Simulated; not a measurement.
Neutral moscovium, configuration [Rn] 5f14 6d10 7s2 7p3 (a chosen configuration; the ground configuration is not known). All-electron calculation, Dirac Kohn-Sham, LDA (Slater exchange, Perdew-Wang correlation), spin-unpolarised, spherical densities, finite nucleus; open shells fill j = l - 1/2 first; Fermi nuclear charge, rms radius 6.1 fm (estimated from 0.836 A^(1/3) + 0.57 fm). Program: a radial shooting solver on a logarithmic mesh with Libxc functionals.

Spin-orbit splittings of the eigenvalues, e(l+1/2) - e(l-1/2), with zeta = 2 splitting/(2l+1) and mean radii in bohr:

shell  occ.  splitting (eV)  zeta (eV)  <r> j=l-1/2  <r> j=l+1/2
2p        6           12630       8423      0.02929      0.04325
3p        6            3069       2046      0.09360       0.1185
3d       10           505.7      202.3       0.1008       0.1074
4p        6           882.3      588.2       0.2133       0.2585
4d       10           138.1      55.23       0.2495       0.2612
4f       14           41.00      11.71       0.2401       0.2456
5p        6           258.7      172.5       0.4350       0.5224
5d       10           35.87      14.35       0.5489       0.5742
5f       14           7.953      2.272       0.6503       0.6657
6p        6           57.71      38.47       0.9141        1.137
6d       10           4.928      1.971        1.425        1.531
7p        3           4.816      3.211        2.560        3.779

Timing: the calculation behind this took 0.22 s on one thread (processor not recorded).
